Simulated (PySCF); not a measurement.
## Mayer bond orders and bond lengths

C5H14NPSSi.
SMILES with atom numbers: `[CH3:1][C@@H:2]1[C@@H:3]([SiH3:4])[P@@:5]1(=[S:6])[N:7]([CH3:8])[CH3:9]` (hydrogens: H10, H11, H12 on C1; H13 on C2; H14 on C3; H15, H16, H17 on Si4; H18, H19, H20 on C8; H21, H22, H23 on C9)

Structure used (GFN2-xTB), in Å, numbered top down from 1:
```
atom  x, y, z in Å
C1    -2.289   -1.781   -0.453
C2    -1.287   -0.829    0.143
C3    -1.286    0.644   -0.373
Si4   -1.313    2.034    0.901
P5     0.176   -0.330   -0.813
S6     0.668   -0.932   -2.601
N7     1.375    0.045    0.338
C8     2.196    1.179   -0.057
C9     2.175   -1.114    0.704
H10   -2.215   -1.770   -1.541
H11   -2.108   -2.799   -0.110
H12   -3.303   -1.497   -0.170
H13   -1.156   -0.919    1.216
H14   -1.944    0.785   -1.227
H15   -2.689    2.109    1.399
H16   -0.400    1.727    1.999
H17   -0.931    3.280    0.236
H18    2.790    1.497    0.802
H19    1.542    1.996   -0.362
H20    2.872    0.940   -0.886
H21    2.774   -0.863    1.581
H22    2.845   -1.436   -0.101
H23    1.504   -1.938    0.951
```

Bond orders from the PBE0/pcSseg-1 density (PySCF). Isolated species at its GFN2-xTB geometry (one conformer only).

Question: Where do the orders between heavy atoms depart from those drawn in the SMILES?

Answer: The largest departure is 0.320, at P5–S6 (drawn double, 1.680). Drawn single, order below 0.88: C2–C3 (0.829), C3–Si4 (0.832), C3–P5 (0.877) and P5–C2 (0.844). Drawn double or triple, more than 0.30 short of the drawn order: P5–S6 (1.680).

Question: Set the Mayer orders of the bonds between heavy atoms beside their lengths.

Answer: 
```tsv
bond	drawn as	length (Å)	Mayer order
C1–C2	single	1.505	1.044
C2–C3	single	1.560	0.829
C3–Si4	single	1.886	0.832
C3–P5	single	1.811	0.877
P5–S6	double	1.950	1.680
P5–N7	single	1.703	0.957
N7–C8	single	1.454	0.932
N7–C9	single	1.454	0.941
P5–C2	single	1.817	0.844
```

Bonds between the same two heavy elements. C–C: lowest C2–C3 (0.829, 1.560 Å), highest C1–C2 (1.044, 1.505 Å). C–P: lowest P5–C2 (0.844, 1.817 Å), highest C3–P5 (0.877, 1.811 Å). C–N: all 2 within 0.02 of one another (0.932 to 0.941).

Question: And the bonds to hydrogen?

Answer: C–H: 0.93 to 0.96 (11 bonds); H–Si: 0.94 to 0.95 (3 bonds).

Question: Sum the orders of all bonds at each heavy atom with more than one neighbour and set the sums beside the valence in the SMILES.

Answer: C1 3.910 (drawn 4), C2 3.646 (drawn 4), C3 3.471 (drawn 4), Si4 3.679 (drawn 4), P5 4.358 (drawn 5), N7 2.830 (drawn 3), C8 3.800 (drawn 4), C9 3.819 (drawn 4). Orders between atoms that aren't bonded are not in these sums.

Mayer orders depend on the basis set.

Cost: the PBE0/pcSseg-1 NMR shielding run behind this (23 atoms in its input) took 1.7 min of wall time on one thread (processor not recorded).
